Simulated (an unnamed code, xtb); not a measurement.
## Two isomers of C3H9BF2Si2

We compare I, `FB(F)[C@H]1CC[SiH2][SiH2]1`, a singlet, with II, `C[C@@H]1[SiH2]C[Si@H]1B(F)F`, a singlet. Both are isolated molecules in the gas phase, relaxed with r2SCAN-D4/def2-SVP; each stands in its lowest conformer found.

Problem. Estimate E(II) − E(I) at the level CCSD(T)/def2-SVP + ΔMP2/def2-TZVPP.

Solution. Calculated at CCSD(T)/def2-SVP + ΔMP2/def2-TZVPP: E(II) − E(I) = +11.8 kcal/mol, so structure I lies lower.

The same difference at several levels:

```tsv
level	geometry	E(II) − E(I) (kcal/mol)	departure from the last row (kcal/mol)	job, with rough time for the two
GFN2-xTB	GFN2-xTB	+27.1	+15.2	optimisation
HF/STO-3G	GFN2-xTB	+20.1	+8.2	single point, 0.52 s
r2SCAN-D4/def2-SVP//GFN2-xTB	GFN2-xTB	+19.5	+7.7	single point, 5.8 s
r2SCAN-D4/def2-SVP	r2SCAN-D4/def2-SVP	+15.9	+4.1	optimisation, 2.6 min
HF/def2-SVP	r2SCAN-D4/def2-SVP	+16.3	+4.5	part of the CCSD(T) run
MP2/def2-SVP	r2SCAN-D4/def2-SVP	+16.8	+5.0	part of the CCSD(T) run
CCSD(T)/def2-SVP	r2SCAN-D4/def2-SVP	+17.3	+5.5	single point
CCSD(T)/def2-SVP + ΔMP2/def2-TZVPP	r2SCAN-D4/def2-SVP	+11.8		single point, 2.9 min
```

As drawn, II has 2 C–Si, 1 B–Si, 1 C–H in place of 1 C–B, 1 C–C, 1 Si–Si, 1 Si–H. Structure I has a 5-membered ring, II a 4-membered ring.

The levels shown agree on the order. The largest departure from CCSD(T)/def2-SVP + ΔMP2/def2-TZVPP is that of GFN2-xTB, 15.2 kcal/mol. The last row adds to CCSD(T) the change of the MP2 difference between the two basis sets, here −5.5 kcal/mol, a large step that makes the value less sure.

With thermal terms from frequencies at re-optimised GFN2-xTB minima (ideal gas, soft modes damped towards free rotors, one conformer each, 298.15 K, 1 atm): the zero-point term adds +0.3 kcal/mol; ΔH is +12.7 and ΔG +11.4 kcal/mol.

The correlated steps freeze 16 core orbitals. Programs: unnamed code, xtb 6.7.1; the last row on 4 threads of Arm Neoverse V1 on a shared host.

Wall times with 17 atoms in the input: unnamed code (10 runs), 0.26 s to 1.8 min each. They ran on 4 threads of Arm Neoverse V1. The times give a sense of scale. The machines were shared with other jobs. The unnamed code was a development build.
